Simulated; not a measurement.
Reaction (hydrogenolysis of a C–Cl bond): `FC1(Cl)O[SiH2]1` + H₂ → `FC1O[SiH2]1` + HCl

Isolated molecules relaxed with PBE0-D4/def2-TZVP; ΔE leaves out vibrations. CBS: MP2 limit from def2 TZ/QZ plus the TZ coupled-cluster correction, frozen cores. This one scheme is used for every species. Functionals use def2-TZVPP. B3LYP here is the variant with VWN-RPA as its local correlation; programs differ in this. HSE06 is defined as in plane-wave codes.

| level | ΔE (kJ/mol) | difference from CCSD(T)/CBS |
| --- | --- | --- |
| LDA (SPW92) | -59.5 | 13.5 |
| PBE-D4 | -61.1 | 11.9 |
| revPBE-D4 | -56.3 | 16.7 |
| BLYP-D4 | -61.6 | 11.4 |
| r2SCAN-D4 | -63.8 | 9.2 |
| PBE0-D4 | -69.5 | 3.5 |
| B3LYP-D4 | -69.5 | 3.5 |
| r2SCANh-D4 | -66.6 | 6.4 |
| r2SCAN0-D4 | -70.5 | 2.5 |
| HSE06-D4 | -69.4 | 3.6 |
| CAM-B3LYP-D4 | -74.3 | -1.3 |
| ωB97X-V | -70.4 | 2.6 |
| ωB97M-V | -69.6 | 3.4 |
| B2PLYP | -75.1 | -2.1 |
| PBE-QIDH | -74.3 | -1.3 |
| PBE | -66.2 | 6.8 |
| revPBE | -69.1 | 3.9 |
| BLYP | -72.7 | 0.3 |
| PBE0 | -73.9 | -0.9 |
| B3LYP | -77.9 | -4.9 |
| r2SCANh | -67.9 | 5.1 |
| r2SCAN0 | -72.0 | 1.0 |
| HSE06 | -73.6 | -0.6 |
| BHLYP | -85.0 | -12.0 |
| CAM-B3LYP | -78.8 | -5.8 |
| RPA@PBE/def2-TZVPP | -75.4 | -2.4 |
| HF/def2-SVP | -101.9 | -28.9 |
| MP2/def2-SVP | -70.9 | 2.1 |
| CCSD/def2-SVP | -82.4 | -9.4 |
| CCSD(T)/def2-SVP | -76.6 | -3.6 |
| HF/def2-TZVPP | -96.4 | -23.4 |
| MP2/def2-TZVPP | -69.5 | 3.5 |
| SCS-MP2/def2-TZVPP | -74.5 | -1.5 |
| CCSD/def2-TZVPP | -82.9 | -9.9 |
| CCSD(T)/def2-TZVPP | -76.2 | -3.2 |
| MP2/def2-QZVPP | -67.7 | 5.3 |
| SCS-MP2/def2-QZVPP | -73.2 | -0.2 |
| HF/CBS(def2) | -96.7 | -23.7 |
| MP2/CBS(def2) | -66.3 | 6.7 |
| CCSD/CBS(def2) | -79.7 | -6.7 |
| CCSD(T)/CBS | -73.0 | 0 |

Largest T1 diagnostic among the species: 0.015.

From r2SCAN to r2SCAN0 (25 % exact exchange), in def2-TZVPP and without D4, ΔE moves by −7.0 kJ/mol. At CCSD(T), def2-SVP lies −3.6 kJ/mol from the extrapolated value and def2-TZVPP −3.2 kJ/mol.

CCSD(T)/CBS has its own doubt, a few kJ/mol and more with outer-core shells, so smaller differences from it don't rank the levels.

Wall-clock times of runs on species here (2 to 7 atoms): CCSD(T)/def2-QZVPP single point (2 runs), 0.15 to 0.95 s each; CCSD(T)/def2-SVP single point (4 runs), 0.1 to 3.4 s each; B3LYP-D4/def2-TZVPP single point (4 runs), 0.1 to 4.7 s each; r2SCAN0-D4/def2-TZVPP single point (4 runs), 0.15 to 6 s each; PBE0-D4/def2-TZVP relaxation (4 runs), 0.15 to 35 s each; PBE0-D4/def2-TZVP vibrational analysis (4 runs), 0.15 s to 1.9 min each. They ran on 2 threads of Arm Neoverse V1 or Arm Neoverse V2 (where recorded). Some hosts were shared with other jobs. The program was a development build.
